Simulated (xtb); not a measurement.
xtb was given this input:
```
$ xtb mol.xyz --gfn 2 --chrg -1 --opt vtight --json

# file mol.xyz
10

C      0.03264754     0.24866436     0.67519911
C     -0.05900106     1.48657564    -0.18566407
C     -0.02977063    -1.03172374    -0.23722259
H     -0.78036731     0.24021417     1.34564922
H      0.83704398     0.19669251     1.29866725
H      0.01782233    -1.97962364     0.41703204
H      0.90085544     1.50135723    -0.79124633
H     -0.87660267     1.55035589    -0.90184847
H     -0.86986035    -1.09508367    -0.78875696
H      0.88692000    -1.03750816    -0.81371367
```

**Question.** Predict the HOMO-LUMO gap from GFN2-xTB (xtb).

**Answer.** 8.44 eV

**Question.** What is the computed total energy at the end of the optimisation (GFN2-xTB)?

**Answer.** -10.058769 Ha
